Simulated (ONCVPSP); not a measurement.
La (Z = 57): ONCV pseudisation with LDA (Perdew-Wang 92), fully relativistic reference atom.

The input file (ONCVPSP 4.0.1):

```
# ATOM AND REFERENCE CONFIGURATION
# atsym  z   nc   nv     iexc    psfile
  La 57.00    9    4  -001012      upf
#
#   n    l    f
    1    0    2.00
    2    0    2.00
    2    1    6.00
    3    0    2.00
    3    1    6.00
    3    2   10.00
    4    0    2.00
    4    1    6.00
    4    2   10.00
    5    0    2.00
    5    1    6.00
    5    2    1.50
    6    0    1.50
#
# PSEUDOPOTENTIAL AND OPTIMIZATION
# lmax
    3
#
#   l,   rc,      ep,       ncon, nbas, qcut
    0    2.40    0.00    5    8    4.60
    1    2.50    0.00    3    8    4.30
    2    4.00    0.00    5   10    4.10
    3    3.30    0.37    5    9    3.80
#
# LOCAL POTENTIAL
# lloc, lpopt,  rc(5),   dvloc0
    4    5    2.20    6.00
#
# VANDERBILT-KLEINMAN-BYLANDER PROJECTORs
# l, nproj, debl
    0    2    3.20
    1    3    1.50
    2    1    2.70
    3    1    2.20
#
# MODEL CORE CHARGE
# icmod, fcfact, rcfact
    3    2.75    1.60
#
# LOG DERIVATIVE ANALYSIS
# epsh1, epsh2, depsh
   -3.00    5.00    0.02
#
# OUTPUT GRID
# rlmax, drl
    6.00    0.01
#
# TEST CONFIGURATIONS
# ncnf
    4
# nvcnf
#   n    l    f
    4
    5    0    2.00
    5    1    6.00
    5    2    1.00
    6    0    2.00
#
    4
    5    0    2.00
    5    1    6.00
    5    2    1.00
    6    0    1.00
#
    4
    5    0    2.00
    5    1    6.00
    5    2    1.00
    6    0    0.00
#
    4
    5    0    1.00
    5    1    6.00
    5    2    1.00
    6    0    2.00
#
```

Command:

```bash
oncvpspr.x < La.dat > La.out
```

The program printed (shortened: citation, most of the input echo, consistency checks and plot data are left out):

```
ONCVPSP  (Optimized Norm-Conservinng Vanderbilt PSeudopotential)
relativistic version 4.0.1

#   n    l    f        energy (Ha)
    1    0    2.00    -1.4214114D+03
    2    0    2.00    -2.2619685D+02
    2    1    6.00    -1.9825592D+02    -2.1341878D+02
    3    0    2.00    -4.8339711D+01
    3    1    6.00    -3.9988668D+01    -4.2942250D+01
    3    2   10.00    -2.9867353D+01    -3.0499951D+01
    4    0    2.00    -9.7239478D+00
    4    1    6.00    -7.1050542D+00    -7.7381609D+00
    4    2   10.00    -3.7346752D+00    -3.8444844D+00
    5    0    2.00    -1.4041448D+00
    5    1    6.00    -7.6944605D-01    -8.6291001D-01
    5    2    1.50    -9.7089952D-02    -1.0358846D-01
    6    0    1.50    -1.3033452D-01

Reference configufation results
  iterations    25
  all-electron total energy (Ha)   -8.49107413D+03

Begin loop to  construct optimized pseudo wave functions
and semi-local pseudopoentials for all angular momenta

Calculating optimized projector #   1

 for l=   0

    Fraction of norm inside rc  0.935203
    Optimizing pswf for qcut=   4.60 a_B^-1,  ecut=  10.59 Ha
    Residual kinetic energy error=  3.23D-04 Ha

    Energy error per electron        Cutoff
         Ha          eV             Ha
         0.01000     0.27211        7.12
         0.00100     0.02721        9.43
         0.00010     0.00272       22.06
         0.00001     0.00027       29.51

Calculating optimized projector #   2

 for l=   0

    Fraction of norm inside rc  0.059133
    Optimizing pswf for qcut=   4.60 a_B^-1,  ecut=  10.59 Ha
    Residual kinetic energy error=  1.17D-04 Ha

    Energy error per electron        Cutoff
         Ha          eV             Ha
         0.01000     0.27211        5.30
         0.00100     0.02721        8.45
         0.00010     0.00272       11.28
         0.00001     0.00027       26.10

   Wellstate for l =  1  n =  7 kap= -2
     eigenvalue =   0.7306
     asymptotic potential =   1.2306
     half-point radius =  5.9674

   Wellstate for l =  1  n =  8 kap= -2
     eigenvalue =   2.2306
     asymptotic potential =   2.7306
     half-point radius =  4.9485

Calculating optimized projector #   1

 for l=   1

    Fraction of norm inside rc  0.856153
    Optimizing pswf for qcut=   4.30 a_B^-1,  ecut=   9.23 Ha
    Residual kinetic energy error=  7.93D-06 Ha

    Energy error per electron        Cutoff
         Ha          eV             Ha
         0.01000     0.27211        3.55
         0.00100     0.02721        4.71
         0.00010     0.00272        5.63
         0.00001     0.00027        9.15

Calculating optimized projector #   2

 for l=   1

    Fraction of norm inside rc  0.103977
    Optimizing pswf for qcut=   4.30 a_B^-1,  ecut=   9.23 Ha
    Residual kinetic energy error=  5.05D-05 Ha

    Energy error per electron        Cutoff
         Ha          eV             Ha
         0.01000     0.27211        3.49
         0.00100     0.02721        4.84
         0.00010     0.00272        8.30
         0.00001     0.00027       23.91

Calculating optimized projector #   3

 for l=   1

    Fraction of norm inside rc  0.148200
    Optimizing pswf for qcut=   4.30 a_B^-1,  ecut=   9.23 Ha
    Residual kinetic energy error=  3.22D-04 Ha

    Energy error per electron        Cutoff
         Ha          eV             Ha
         0.01000     0.27211        4.91
         0.00100     0.02721        7.42
         0.00010     0.00272       12.60
         0.00001     0.00027       28.69

   Wellstate for l =  1  n =  7 kap=  1
     eigenvalue =   0.6371

   Wellstate for l =  1  n =  8 kap=  1
     eigenvalue =   2.2092

Calculating optimized projector #   1

 for l=   1

    Fraction of norm inside rc  0.887090
    Optimizing pswf for qcut=   4.30 a_B^-1,  ecut=   9.23 Ha
    Residual kinetic energy error=  3.34D-06 Ha

    Energy error per electron        Cutoff
         Ha          eV             Ha
         0.01000     0.27211        4.05
         0.00100     0.02721        5.30
         0.00010     0.00272        6.44
         0.00001     0.00027        7.50

Calculating optimized projector #   2

 for l=   1

    Fraction of norm inside rc  0.110835
    Optimizing pswf for qcut=   4.30 a_B^-1,  ecut=   9.23 Ha
    Residual kinetic energy error=  3.76D-05 Ha

    Energy error per electron        Cutoff
         Ha          eV             Ha
         0.01000     0.27211        3.85
         0.00100     0.02721        5.11
         0.00010     0.00272        6.89
         0.00001     0.00027       22.79

Calculating optimized projector #   3

 for l=   1

    Fraction of norm inside rc  0.155109
    Optimizing pswf for qcut=   4.30 a_B^-1,  ecut=   9.23 Ha
    Residual kinetic energy error=  2.30D-04 Ha

    Energy error per electron        Cutoff
         Ha          eV             Ha
         0.01000     0.27211        4.93
         0.00100     0.02721        5.91
         0.00010     0.00272       11.63
         0.00001     0.00027       27.38

Calculating optimized projector #   1

 for l=   2

    Fraction of norm inside rc  0.777890
    Optimizing pswf for qcut=   4.10 a_B^-1,  ecut=   8.39 Ha
    Residual kinetic energy error=  1.14D-07 Ha

    Energy error per electron        Cutoff
         Ha          eV             Ha
         0.01000     0.27211        3.64
         0.00100     0.02721        4.99
         0.00010     0.00272        6.17
         0.00001     0.00027        6.90

Calculating optimized projector #   1

 for l=   2

    Fraction of norm inside rc  0.794641
    Optimizing pswf for qcut=   4.10 a_B^-1,  ecut=   8.39 Ha
    Residual kinetic energy error=  1.41D-07 Ha

    Energy error per electron        Cutoff
         Ha          eV             Ha
         0.01000     0.27211        3.73
         0.00100     0.02721        5.07
         0.00010     0.00272        6.23
         0.00001     0.00027        6.96

WARNING wellstate: localized bound state found for n= 4 l= 3
WARNING this state with energy -0.13373316
WARNING will be used for the first projector

Calculating optimized projector #   1

 for l=   3

    Fraction of norm inside rc  0.982542
    Optimizing pswf for qcut=   3.80 a_B^-1,  ecut=   7.22 Ha
    Residual kinetic energy error=  4.71D-02 Ha

    Energy error per electron        Cutoff
         Ha          eV             Ha
         0.01000     0.27211       18.26
         0.00100     0.02721       29.45
         0.00010     0.00272       33.25
         0.00001     0.00027       39.88

   Wellstate for l =  3  n =  4 kap=  3
     eigenvalue =   0.3700

Calculating optimized projector #   1

 for l=   3

    Fraction of norm inside rc  0.983946
    Optimizing pswf for qcut=   3.80 a_B^-1,  ecut=   7.22 Ha
    Residual kinetic energy error=  4.78D-02 Ha

    Energy error per electron        Cutoff
         Ha          eV             Ha
         0.01000     0.27211       18.49
         0.00100     0.02721       29.48
         0.00010     0.00272       33.28
         0.00001     0.00027       39.77

Construct Vanderbilt / Kleinmman-Bylander projectors

B matrix Hermiticity error, ll=  0  kap= -1
   1   2    8.4229D-05

  Orthonormal projector coefficients -3.3731E+00 -1.3320E+00

B matrix Hermiticity error, ll=  1  kap= -2
   1   2   -1.0957D-04
   1   3    2.1375D-04
   2   3    7.0694D-05

  Orthonormal projector coefficients -2.9332E+00 -1.6581E+00  1.3631E+00

B matrix Hermiticity error, ll=  1  kap=  1
   1   2   -1.1936D-04
   1   3    2.3052D-04
   2   3    7.3157D-05

  Orthonormal projector coefficients -3.2288E+00  1.3754E+00 -1.3692E+00

 Orthonormal scalar projector coefficients, l =  1
 -3.0299E+00 -1.5549E+00  1.3651E+00 -6.7894E-03  2.2574E-04 -1.3606E-05

 Orthonormal spin-orbit projector coefficients, l =  1
 -2.9141E-01  2.5066E-01  6.5661E-02 -3.6856E-02  8.9115E-03 -6.8106E-04

 Orthonormal scalar projector coefficients, l =  2
 -2.1926E+00 -2.8831E-05

 Orthonormal spin-orbit projector coefficients, l =  2
  1.1210E-02 -3.7594E-03

 Orthonormal scalar projector coefficients, l =  3
 -3.8812E+00 -8.0799E-07

 Orthonormal spin-orbit projector coefficients, l =  3
  4.3708E-03 -2.3916E-04

Model core correction analysis
  based on d2Exc/dn_idn_j

d2excae - all-electron derivatives

   -1.900653D-02   -1.648282D-02   -6.616625D-03   -1.571265D-03
   -1.648287D-02   -1.603567D-02   -8.726756D-03   -2.488238D-03
   -6.616641D-03   -8.726699D-03   -1.230959D-02   -1.106785D-02
   -1.571247D-03   -2.488063D-03   -1.106480D-02   -1.871036D-02

d2excps - pseudofunction derivatives with no core correction

   -3.265498D-02   -2.723485D-02   -9.914086D-03   -2.767316D-03
   -2.723555D-02   -2.468374D-02   -1.227843D-02   -3.769645D-03
   -9.914301D-03   -1.227833D-02   -1.635398D-02   -1.352205D-02
   -2.767420D-03   -3.769338D-03   -1.351716D-02   -2.192019D-02

rms 2nd derivative error    6.042114E-03

rmatch, rhocmatch    1.2148    3.2679

Teter function model core charge with specified parameters

d2excps - pseudofunction derivatives with core correction

   -2.319564D-02   -2.019532D-02   -8.345886D-03   -2.047787D-03
   -2.019539D-02   -1.925863D-02   -1.088855D-02   -3.260507D-03
   -8.345831D-03   -1.088829D-02   -1.579195D-02   -1.342650D-02
   -2.047735D-03   -3.260145D-03   -1.342161D-02   -2.184773D-02

rms 2nd derivative error    2.568586E-03

Pseudoatom total energy  -32.177306

Diagnostic tests using Vanderbilt-Kleinman-Bylander pseudopotentials
  relativistic with J = L +/- 1/2 projectors

   l  kap   rcore       rmatch      e in        delta e    norm test   slope test

   0  -1   2.4025299   2.4754759  -1.4041448  -0.0000003   1.0001240   1.0001205
   0  -1   2.4025299   2.4754759  -0.1303345   0.0000011   1.0000204   1.0000175

   1  -2   2.5052707   2.5813362  -0.7694460   0.0000159   1.0001230   1.0001492
   1   1   2.5052707   2.5813362  -0.8629100   0.0000117   1.0001265   1.0001380
   1  -2   2.5052707   2.5813362   0.7305540   0.0000655   1.0001407   1.0001407
   1   1   2.5052707   2.5813362   0.7091880   0.0000748   1.0001456   1.0001456
   1  -2   2.5052707   2.5813362   2.2305540   0.0000844   1.0002286   1.0002286
   1   1   2.5052707   2.5813362   2.2030097   0.0000725   1.0002283   1.0002283

   2  -3   4.0187884   4.1408075  -0.0970900  -0.0000002   0.9999991   1.0000034
   2   2   4.0187884   4.1408075  -0.1035885   0.0000000   1.0000003   0.9999992

   3  -4   3.3186370   3.4193980  -0.1337332  -0.0000001   0.9999977   1.0000025
   3   3   3.3186370   3.4193980  -0.1438731  -0.0000001   1.0000011   0.9999991

Diagnostic tests using Vanderbilt-Kleinman-Bylander pseudopotentials
  relativistic with scalar and spin-orbit non-local projectors

   l  kap   rcore       rmatch      e in        delta e    norm test   slope test

   0  -1   2.4025299   2.4754759  -1.4041448  -0.0000003   1.0001240   1.0001205
   0  -1   2.4025299   2.4754759  -0.1303345   0.0000011   1.0000204   1.0000175

   1  -2   2.5052707   2.5813362  -0.7694460  -0.0000114   1.0001124   1.0001070
   1   1   2.5052707   2.5813362  -0.8629100  -0.0000136   1.0001128   1.0000997
   1  -2   2.5052707   2.5813362   0.7305540   0.0000567   1.0001535   1.0001535
   1   1   2.5052707   2.5813362   0.7091880   0.0000598   1.0001595   1.0001595
   1  -2   2.5052707   2.5813362   2.2305540   0.0000447   1.0002340   1.0002340
   1   1   2.5052707   2.5813362   2.2030097   0.0000302   1.0002317   1.0002317

   2  -3   4.0187884   4.1408075  -0.0970900   0.0000033   0.9999877   1.0000194
   2   2   4.0187884   4.1408075  -0.1035885   0.0000037   0.9999880   1.0000135

   3  -4   3.3186370   3.4193980  -0.1337332  -0.0000001   0.9999976   1.0000025
   3   3   3.3186370   3.4193980  -0.1438731  -0.0000000   1.0000010   0.9999991

Ghost test for J = L + 1/2

 Testing for bound ghosts
   n   l    E NL Schr. Eq   E Basis Diag.   E Cutoff

   1   0       -1.404145       -1.404141     45.79
   2   0       -0.130333       -0.105178     45.79

   2   1       -0.769430       -0.769440     63.17

   3   2       -0.097090       -0.096980     27.47

   4   3       -0.133733       -0.133654     35.44

 Testing for highly-localized positive-energy ghosts
       l    <radius>/rc     E Basis Diag.   E Cutoff

Ghost test for J = L - 1/2

 Testing for bound ghosts
   n   l    E NL Schr. Eq   E Basis Diag.   E Cutoff

   1   0       -1.404145       -1.404141     45.79
   2   0       -0.130333       -0.105178     45.79

   2   1       -0.862898       -0.862904     63.17

   3   2       -0.103588       -0.103497     27.47

   4   3       -0.143873       -0.143794     35.44

 Testing for highly-localized positive-energy ghosts
       l    <radius>/rc     E Basis Diag.   E Cutoff

Test configuration 0

   n   l kap    f        eae           eps        diff
   1   0  -1  2.0000-1421.41139411
   2   0  -1  2.0000 -226.19685333
   2   1  -2  4.0000 -198.25592029
   2   1   1  2.0000 -213.41877760
   3   0  -1  2.0000  -48.33971110
   3   1  -2  4.0000  -39.98866814
   3   1   1  2.0000  -42.94225031
   3   2  -3  6.0000  -29.86735272
   3   2   2  4.0000  -30.49995082
   4   0  -1  2.0000   -9.72394784
   4   1  -2  4.0000   -7.10505422
   4   1   1  2.0000   -7.73816088
   4   2  -3  6.0000   -3.73467517
   4   2   2  4.0000   -3.84448436
   5   0  -1  2.0000   -1.40414482   -1.40414514   -3.22E-07
   5   1  -2  4.0000   -0.76944605   -0.76943016    1.59E-05
   5   1   1  2.0000   -0.86291001   -0.86289835    1.17E-05
   5   2  -3  0.9000   -0.09708995   -0.09709012   -1.65E-07
   5   2   2  0.6000   -0.10358846   -0.10358842    3.76E-08
   6   0  -1  1.5000   -0.13033452   -0.13033338    1.14E-06

    Total energies and differences
      AE_ref= -8.49107413E+03  AE_tst= -8.49107413E+03  dif=  0.00E+00
      PS_ref= -3.21773060E+01  PS_tst= -3.21773060E+01  dif= -5.47E-13
      PSP excitation error=  5.47E-13

Test configuration 1

   n   l kap    f        eae           eps        diff
   1   0  -1  2.0000-1421.44205487
   2   0  -1  2.0000 -226.22926196
   2   1  -2  4.0000 -198.28824313
   2   1   1  2.0000 -213.45103162
   3   0  -1  2.0000  -48.37175810
   3   1  -2  4.0000  -40.02070996
   3   1   1  2.0000  -42.97430486
   3   2  -3  6.0000  -29.89954315
   3   2   2  4.0000  -30.53214963
   4   0  -1  2.0000   -9.75564052
   4   1  -2  4.0000   -7.13673005
   4   1   1  2.0000   -7.76985116
   4   2  -3  6.0000   -3.76638337
   4   2   2  4.0000   -3.87619496
   5   0  -1  2.0000   -1.43412011   -1.43333136    7.89E-04
   5   1  -2  4.0000   -0.79708674   -0.79671330    3.73E-04
   5   1   1  2.0000   -0.89127819   -0.89077535    5.03E-04
   5   2  -3  0.6000   -0.11494148   -0.11492265    1.88E-05
   5   2   2  0.4000   -0.12190273   -0.12186091    4.18E-05
   6   0  -1  2.0000   -0.14010305   -0.14007877    2.43E-05

    Total energies and differences
      AE_ref= -8.49107413E+03  AE_tst= -8.49108743E+03  dif= -1.33E-02
      PS_ref= -3.21773060E+01  PS_tst= -3.21906104E+01  dif= -1.33E-02
      PSP excitation error= -6.51E-07

Test configuration 2

   n   l kap    f        eae           eps        diff
   1   0  -1  2.0000-1421.66132350
   2   0  -1  2.0000 -226.44771566
   2   1  -2  4.0000 -198.50671929
   2   1   1  2.0000 -213.66953750
   3   0  -1  2.0000  -48.59020981
   3   1  -2  4.0000  -40.23915730
   3   1   1  2.0000  -43.19275957
   3   2  -3  6.0000  -30.11795759
   3   2   2  4.0000  -30.75056426
   4   0  -1  2.0000   -9.97376874
   4   1  -2  4.0000   -7.35478598
   4   1   1  2.0000   -7.98794438
   4   2  -3  6.0000   -3.98429561
   4   2   2  4.0000   -4.09412328
   5   0  -1  2.0000   -1.65051030   -1.65001856    4.92E-04
   5   1  -2  4.0000   -1.01227560   -1.01205997    2.16E-04
   5   1   1  2.0000   -1.10688665   -1.10659584    2.91E-04
   5   2  -3  0.6000   -0.31590355   -0.31578488    1.19E-04
   5   2   2  0.4000   -0.32379658   -0.32364949    1.47E-04
   6   0  -1  1.0000   -0.31587568   -0.31587027    5.42E-06

    Total energies and differences
      AE_ref= -8.49107413E+03  AE_tst= -8.49086116E+03  dif=  2.13E-01
      PS_ref= -3.21773060E+01  PS_tst= -3.19643624E+01  dif=  2.13E-01
      PSP excitation error=  2.00E-05

Test configuration 3

   n   l kap    f        eae           eps        diff
   1   0  -1  2.0000-1421.91720354
   2   0  -1  2.0000 -226.70240161
   2   1  -2  4.0000 -198.76143240
   2   1   1  2.0000 -213.92429380
   3   0  -1  2.0000  -48.84478093
   3   1  -2  4.0000  -40.49371885
   3   1   1  2.0000  -43.44733992
   3   2  -3  6.0000  -30.37249267
   3   2   2  4.0000  -31.00510218
   4   0  -1  2.0000  -10.22759169
   4   1  -2  4.0000   -7.60846158
   4   1   1  2.0000   -8.24169768
   4   2  -3  6.0000   -4.23769781
   4   2   2  4.0000   -4.34755767
   5   0  -1  2.0000   -1.90053772   -1.90052997    7.75E-06
   5   1  -2  4.0000   -1.25953722   -1.25963621   -9.90E-05
   5   1   1  2.0000   -1.35507914   -1.35517709   -9.80E-05
   5   2  -3  0.6000   -0.54228471   -0.54201057    2.74E-04
   5   2   2  0.4000   -0.55133706   -0.55101793    3.19E-04
   6   0  -1  0.0000   -0.50265624   -0.50265624    0.00E+00

    Total energies and differences
      AE_ref= -8.49107413E+03  AE_tst= -8.49045160E+03  dif=  6.23E-01
      PS_ref= -3.21773060E+01  PS_tst= -3.15547491E+01  dif=  6.23E-01
      PSP excitation error= -3.10E-05

Test configuration 4

   n   l kap    f        eae           eps        diff
   1   0  -1  2.0000-1421.91002200
   2   0  -1  2.0000 -226.69029976
   2   1  -2  4.0000 -198.74942775
   2   1   1  2.0000 -213.91247407
   3   0  -1  2.0000  -48.83083152
   3   1  -2  4.0000  -40.47969932
   3   1   1  2.0000  -43.43349565
   3   2  -3  6.0000  -30.35861279
   3   2   2  4.0000  -30.99126541
   4   0  -1  2.0000  -10.20663484
   4   1  -2  4.0000   -7.58609311
   4   1   1  2.0000   -8.22009057
   4   2  -3  6.0000   -4.21236031
   4   2   2  4.0000   -4.32258779
   5   0  -1  1.0000   -1.82212262   -1.82486612   -2.74E-03
   5   1  -2  4.0000   -1.16119526   -1.16483185   -3.64E-03
   5   1   1  2.0000   -1.26252930   -1.26640044   -3.87E-03
   5   2  -3  0.6000   -0.41003744   -0.40778542    2.25E-03
   5   2   2  0.4000   -0.42009505   -0.41758741    2.51E-03
   6   0  -1  2.0000   -0.36299671   -0.36327864   -2.82E-04

    Total energies and differences
      AE_ref= -8.49107413E+03  AE_tst= -8.48946421E+03  dif=  1.61E+00
      PS_ref= -3.21773060E+01  PS_tst= -3.05664839E+01  dif=  1.61E+00
      PSP excitation error= -9.08E-04
```

The run took about 5.7 s on one core of a shared server CPU.
